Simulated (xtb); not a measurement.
xtb input:

```bash
xtb mol.xyz --gfn 1 --sp --chrg 1 --uhf 0
```
mol.xyz:
```
19

C     -2.74580780    -0.62410298    -0.44621749
C     -1.55166197     0.03437688     0.23800831
C     -0.26182061    -0.15429577    -0.56306513
C      0.94821232     0.55620123    -0.03081922
C      2.23192946     0.40746550    -0.79009125
O      1.18481100    -0.07677074     1.44513193
H     -2.59357375    -1.69865528    -0.56488593
H     -3.65238228    -0.48011831     0.14003765
H     -2.91727063    -0.19775165    -1.43616559
H     -1.43427877    -0.37742555     1.24397570
H     -1.73841208     1.10447227     0.36397448
H     -0.39636295     0.24950048    -1.57309016
H     -0.03163180    -1.21647740    -0.71089481
H      0.73556068     1.57943068     0.27182404
H      3.07496941     0.87801718    -0.28195470
H      2.10963562     0.92442185    -1.74477500
H      2.46178126    -0.63663556    -1.00583354
H      2.01600122     0.21864012     1.85870004
H      1.16236780    -1.05112203     1.43114127
```

### Question
What final total energy does it print?

### Answer
-21.80167 Eh (GFN1-xTB).

It need not be the lowest isomer of its formula.
